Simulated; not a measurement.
Excited configurations of Am+: one electron is placed in a higher orbital outside [Rn] 5f7. The ground configuration is [Rn] 5f7 7s1. All-electron calculation, scalar-relativistic Kohn-Sham, BLYP, spin-unpolarised, spherical densities, finite nucleus; Fermi nuclear charge, rms radius 5.9048 fm. Program: a radial shooting solver on a logarithmic mesh with Libxc functionals. Excitation = E - E(ground); binding = E(ion) - E, where the ion is the core of charge +2; n* = 2/sqrt(2 binding) in atomic units, and the quantum defect is n - n*.

outer orbital  excitation (eV)  binding (eV)     n*  <r> (bohr)
6d                       2.451         9.525  2.390       3.196
6f                       8.570         3.406  3.997       8.780
7p                       4.068         7.908  2.623       4.963
7d                       7.503         4.473  3.488       7.940

The Delta-SCF ionisation energy is 11.976 eV (NIST Atomic Spectra Database: 11.7 eV, semi-empirical). Self-interaction in the functional shifts the binding energies and quantum defects, so they are the method's values and not measured ones. Spin polarisation and multiplet splitting are left out, so open shells lie too high by an amount that depends on their filling. Spin-orbit splitting is averaged out at the scalar-relativistic level.

Beside tabulated values, note that spin-unpolarised runs miss the spin-polarisation part of the exchange energy of open shells, and scalar-relativistic runs lack spin-orbit coupling.

Run times: 6 timed runs behind this needed 0.17 to 0.25 s of wall time each (median 0.18 s), on one thread of Arm Neoverse V2. The hosts were shared with other jobs.
